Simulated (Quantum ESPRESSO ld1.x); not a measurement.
Pa83+, 8 electrons, occupied as [He] 2s2 2p4. Calculated with ld1.x of Quantum ESPRESSO 7.5: scalar-relativistic Kohn-Sham, LDA (Slater exchange, VWN5 correlation), spin-polarised, spherical densities, point nucleus; open shells are filled with parallel spins first.

Unscreened Slater integrals over Kohn-Sham orbitals (hartree). They are taken over the spin-up orbitals.

\begin{tabular}{lr}
integral & value \\ \hline
F0(2p,2p) & 17.326 \\
F2(2p,2p) & 8.1643 \\
F0(2p,2s) & 16.427 \\
G1(2p,2s) & 9.5260 \\
F0(2p,1s) & 23.694 \\
G1(2p,1s) & 4.5335 \\
F0(2s,2s) & 15.898 \\
F0(2s,1s) & 22.749 \\
G0(2s,1s) & 2.4827 \\
F0(1s,1s) & 69.348 \\
\end{tabular}

Derived for the open shells (J is the average intra-shell exchange parameter used in DFT+U). 2p: J = F2/5 = 1.633 hartree.

The run behind this took 0.58 s on one thread (processor not recorded).
